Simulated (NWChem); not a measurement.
|  | SMILES | formula | geometry optimised at |
|---|---|---|---|
| A | [OH][Ge][Br] | GeHOBr, singlet | PBE0/def2-SVP |
| B | C[Si]F | CH3FSi, singlet | PBE0/def2-SVP |
| C | [SiH2](CO)Cl | CH5ClOSi | B3LYP/6-31G* (spherical d) |
| D | [CH3][Ge][Cl] | CH3ClGe, singlet | PBE0/def2-SVP |

Problem. Rank by dipole moment, lowest first, as NWChem gives it at PBE/def2-TZVP. Flexible species stand in one conformer each, which need not be the lowest.

Solution. B (1.56 D), D (2.10 D), C (2.39 D), A (3.09 D)
